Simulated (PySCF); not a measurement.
zinc atom (Zn), singlet; MN15/3-21G in PySCF.

This input is right and runs as meant.

The PySCF input:
```python
from pyscf import gto, scf, dft

mol = gto.Mole()
mol.atom = '''
    Zn    0.000000    0.000000    0.000000
'''
mol.basis = '3-21g'
mol.charge = 0
mol.spin = 0
mol.verbose = 4
mol.build()

mf = dft.RKS(mol)
mf.xc = 'mn15'
mf.kernel()
mf.analyze()
```

It converges to -1770.28980 Eh.

Edit:
```diff
 mf.xc = 'mn15'
-mf.kernel()
-mf.analyze()
+mf.kernel
+print('E =', mf.e_tot)
```

Predict the outcome of the edited job.

mf.kernel was named but not called. No SCF is run; the script ends without an error and prints an energy of 0.

Edit:
```diff
 mf.xc = 'mn15'
+mf.max_cycle = 2
 mf.kernel()
```

Predict the outcome of the edited job.

max_cycle is too small for the SCF. The run doesn't converge: `SCF not converged.`.
